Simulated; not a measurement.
Minus the highest occupied eigenvalue as an estimate of the ionisation energy, Md to Md19+. The LB94 potential has the -1/r tail that LDA and GGA lack but no energy functional. Calculated with a radial shooting solver on a logarithmic mesh with Libxc functionals: scalar-relativistic Kohn-Sham, LB94 model potential, spin-polarised, spherical densities, finite nucleus; open shells are filled with parallel spins first (spin-orbit coupling, left out, can overturn this in heavy ions); Fermi nuclear charge, rms radius 5.89 fm (estimated from 0.836 A^(1/3) + 0.57 fm).

species  configuration     HOMO  -e(HOMO) (eV)  <r> (bohr)  IE, NIST (eV)       kind
Md       [Rn] 5f13 7s2  7s down          7.640        3.51            6.6  semi-emp.
Md+      [Rn] 5f13 7s1    7s up         14.431        3.22           12.4  semi-emp.
Md2+         [Rn] 5f13  5f down         28.081        1.07           24.3  semi-emp.
Md3+         [Rn] 5f12  5f down         43.926        1.03           40.0  semi-emp.
Md4+         [Rn] 5f11  5f down         61.147       0.993             54     theory
Md5+         [Rn] 5f10  5f down         79.557       0.964             76     theory
Md6+          [Rn] 5f9  5f down         99.029       0.938             96     theory
Md7+          [Rn] 5f8  5f down         119.47       0.915            115     theory
Md8+          [Rn] 5f7  6p down         143.57        1.35            144     theory
Md9+          [Rn] 5f6  6p down         162.40        1.32            162     theory
Md10+         [Rn] 5f5  6p down         181.80        1.29            187     theory
Md11+         [Rn] 5f4  6p down         201.74        1.26            215     theory
Md12+     [Hg] 5f7 6p2    6p up         217.54        1.26            240     theory
Md13+     [Hg] 5f6 6p2    6p up         237.71        1.24            260     theory
Md14+     [Hg] 5f6 6p1    6p up         256.56        1.22            282     theory
Md15+         [Hg] 5f6    5f up         288.79       0.839            307     theory
Md16+         [Hg] 5f5    5f up         314.98       0.825            334     theory
Md17+         [Hg] 5f4    5f up         341.83       0.811            360     theory
Md18+         [Hg] 5f3    5f up         369.31       0.798            386     theory
Md19+         [Hg] 5f2    5f up         397.42       0.785            412     theory

Reference values: NIST Atomic Spectra Database (exp. = measured, semi-emp. = semi-empirical, theory = theoretical value adopted there). Open shells are spherical and high-spin; term and fine-structure splittings are not resolved. Spin-orbit splitting is averaged out at the scalar-relativistic level.

Run times: 20 timed runs behind this took 0.29 to 3.9 s of wall time each (median 0.33 s), on one thread (processor not recorded).
